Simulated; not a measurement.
Values are calculated unless marked as measured or tabulated.
Q: Successive ionisation energies (eV) of one element, from differences of total energies of ions in their ground configurations, starting at charge 44: 2262.0, 2327.7, 2393.9, 2460.7, 2807.7, 2874.7, 2941.9, 3009.4, 3076.9, 3144.6, 3469.1, 3539.5, 5838.5, 5992.3, 6147.5, 6304.1, 6462.2, 6621.7, 6782.6, 6944.7, 7108.2, 7272.9. Code: a radial shooting solver on a logarithmic mesh with Libxc functionals. Model: Dirac Kohn-Sham, PBE, spin-unpolarised, spherical densities, point nucleus; open shells are shared between the two j in proportion to 2j + 1. Which element is it?

A: Polonium (Z = 84). The first species listed is Po44+ in [Kr] 4d4, the last Po65+ in [Ar] 3d1.

Run times: 23 timed runs behind this took 0.1 to 0.17 s of wall time each (median 0.12 s), on one thread (processor not recorded).
